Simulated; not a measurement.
`S=C[CH2][GeH3]` + H₂ → `[CH3][GeH3]` + `C=S` at 400 K and 1 bar (hydrogenolysis of a C–C bond).

Gas-phase electronic energies from the program, PBE0-D4/def2-TZVP geometries. CBS: MP2 limit from def2 TZ/QZ plus the TZ coupled-cluster correction, frozen cores. This one scheme is used for every species. For Ge outer-core shells are correlated without core-valence functions, which leaves a few kJ/mol of doubt a bond. Scalar relativity is left out up to krypton. One conformer a species, not always the lowest.

| species | CCSD(T)/CBS energy (Eh) | H − E (kJ/mol) | S (J/(mol·K)) |
| --- | --- | --- | --- |
| `S=C[CH2][GeH3]` | -2553.57019 | 207.5 | 369.9 |
| H₂ | -1.17544 | 38.0 | 139.0 |
| `[CH3][GeH3]` | -2117.76728 | 178.0 | 291.9 |
| `C=S` | -436.98974 | 79.4 | 242.5 |

H − E and S are ideal-gas, rigid-rotor, harmonic terms from PBE0-D4/def2-TZVP, for one conformer and one mirror image of each species. For small species the MP2-based limit differs from directly extrapolated CCSD(T) by up to some mEh (0.8 for H₂); such offsets cancel only in part. 1 Eh = 2625.50 kJ/mol, R = 8.31446 J/(mol·K).

By hand: ΔE, ΔH, ΔS and ΔG.

ΔE = (-2117.76728) + (-436.98974) − (-2553.57019) − (-1.17544) = -0.01139 Eh = -29.9 kJ/mol. Δ(H − E) = 178.0 + 79.4 − 207.5 − 38.0 = 11.9, so ΔH = -18.0 kJ/mol. ΔS = 291.9 + 242.5 − 369.9 − 139.0 = 25.5 J/(mol·K). ΔG = -18.0 − 400 × (25.5)/1000 = -28.2 kJ/mol.

By hand: the equilibrium constant, and the temperature at which ΔG would vanish if ΔH and ΔS stayed fixed.

log₁₀ K = −ΔG/(RT ln 10) = 3.7. ΔH and −TΔS have one sign here, so there is no such temperature.

TΔS isn't small against ΔH here. A doubt of 5 kJ/mol in ΔE shifts log₁₀ K by 0.7 here. Other conformers and mirror images would add mixing entropy, several J/(mol·K) or more a flexible species. These are equilibria of isolated gas molecules and say nothing of rates. Largest T1 diagnostic: 0.016 (customary marks: 0.02 for closed shells, 0.045 for open ones).

Wall-clock times of runs on species here (2 to 10 atoms): PBE0-D4/def2-TZVP relaxation (4 runs), 0.15 to 41 s each; PBE0-D4/def2-TZVP vibrational analysis (4 runs), 0.15 s to 2 min each. They ran on 2 to 4 threads of Arm Neoverse N1 or Arm Neoverse V1 (where recorded). Some hosts were shared with other jobs. The program was a development build.
